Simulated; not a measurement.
`[PH2][SnH2][SH]` + `OCS` → `OCSP` + `[SH][SnH3]`  (cleavage of the P–Sn bond)

Program: an electronic-structure code. Geometries: PBE0-D4/def2-TZVP. ΔE: electronic, gas phase. CBS: MP2 limit from def2 TZ/QZ plus the TZ coupled-cluster correction, frozen cores. def2 core potentials past Kr. For Sn outer-core shells are correlated without core-valence functions, which leaves a few kJ/mol of doubt a bond. One conformer a species, not always the lowest.

```json
{"species": "`[PH2][SnH2][SH]`", "CCSD(T)/def2-TZVPP energy (Eh)": "-955.31522"}
{"species": "`OCS`", "CCSD(T)/def2-TZVPP energy (Eh)": "-513.28762"}
{"species": "`OCSP`", "CCSD(T)/def2-TZVPP energy (Eh)": "-854.80122"}
{"species": "`[SH][SnH3]`", "CCSD(T)/def2-TZVPP energy (Eh)": "-613.79244"}
```

Work out ΔE.

ΔE = (-854.80122) + (-613.79244) − (-955.31522) − (-513.28762) = 0.00918 Eh = +5.8 kcal/mol. CCSD(T)/CBS gives +6.2 kcal/mol.

Largest T1 diagnostic among the species: 0.013.

At CCSD(T), def2-SVP lies +1.2 kcal/mol from the extrapolated value and def2-TZVPP −0.5 kcal/mol. Leaving LDA and LC-ωPBE aside and taking each functional with its dispersion term where it has one, the values, not all of them listed here, spread over 2.5 kcal/mol, from B97M-V to BHLYP-D4. LDA lies −1.4 kcal/mol from PBE without D4.

Wall-clock times of runs on species here (6 to 9 atoms): CCSD(T)/def2-SVP single point (4 runs), 0.7 to 5.5 s each; PBE0-D4/def2-TZVP vibrational analysis (4 runs), 25 s to 4.5 min each. They ran on 2 threads of various AMD EPYC and Intel Xeon processors (where recorded). Some hosts were shared, and the program was a development build.
